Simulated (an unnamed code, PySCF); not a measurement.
Gas-phase reaction R1 + R2 → 2 P1, each structure at its B3LYP-D3(BJ)/def2-SVP stationary point, reached from a drawn start (curvature not checked).
R1: H6O7Si2 (SMILES O[Si](O)(O)O[Si](O)(O)O), charge 0, multiplicity 1.
R2, B2H4O5 (SMILES OB(O)OB(O)O) (charge 0, multiplicity 1):
```xyz
11

O     -1.08060    -0.10526    -1.48386
B     -0.79757    -0.79052    -0.33342
O     -1.58273    -1.77461     0.20372
O      0.37284    -0.52053     0.31714
B      1.02558     0.65737     0.55474
O      2.37100     0.65359     0.80793
O      0.33837     1.83318     0.58418
H     -1.92489    -0.31465    -1.89597
H     -2.38087    -1.97967    -0.29342
H      2.73873    -0.23736     0.76226
H      0.92005     2.57846     0.77660
```
P1: BH5O6Si (SMILES OB(O)O[Si](O)(O)O), charge 0, multiplicity 1.

| level | reaction energy (meV) | minus MP2/CBS(cc-pV(T+d)Z, cc-pV(Q+d)Z) + ΔCCSD(T)/cc-pV(T+d)Z |
|---|---|---|
| HF/cc-pV(T+d)Z | 186.9 | 52.1 |
| PBE-D3(BJ)/def2-TZVPP | 141.3 | 6.5 |
| BLYP-D3(BJ)/def2-TZVPP | 153.5 | 18.7 |
| r2SCAN/def2-TZVPP | 141.8 | 7.0 |
| r2SCAN-D3(BJ)/def2-TZVPP | 144.7 | 9.9 |
| B3LYP-D4/def2-TZVPP | 156.0 | 21.2 |
| PBE0-D3(BJ)/def2-TZVPP | 152.3 | 17.5 |
| M06-2X/def2-TZVPP | 131.5 | -3.3 |
| wB97X-V/def2-TZVPP | 147.6 | 12.8 |
| wB97M-V/def2-TZVPP | 144.0 | 9.2 |
| MP2/cc-pV(Q+d)Z | 140.6 | 5.8 |
| MP2/CBS(cc-pV(T+d)Z, cc-pV(Q+d)Z) | 138.7 | 3.9 |
| SCS-MP2/cc-pV(D+d)Z | 182.6 | 47.8 |
| SCS-MP2/cc-pV(T+d)Z | 151.0 | 16.2 |
| SCS-MP2/cc-pV(Q+d)Z | 150.6 | 15.8 |
| CCSD/cc-pV(D+d)Z | 177.8 | 43.0 |
| CCSD/cc-pV(T+d)Z | 147.9 | 13.1 |
| CCSD(T)/cc-pV(D+d)Z | 169.2 | 34.4 |
| CCSD(T)/cc-pV(T+d)Z | 137.6 | 2.9 |
| MP2/CBS(cc-pV(T+d)Z, cc-pV(Q+d)Z) + ΔCCSD(T)/cc-pV(T+d)Z | 134.8 | 0.0 |

 The comparison column counts from a level with limits of its own.

P less R. No zero-point or thermal terms. One arrangement of each flexible species, with no search for the lowest.

Correlated levels freeze the cores. CBS(a, b) extrapolates the correlation energy as X⁻³ and adds the Hartree–Fock energy of set b.

Programs: unnamed code; PySCF for M06-2X and the D3/D4 terms. Each number belongs to the level named beside it.
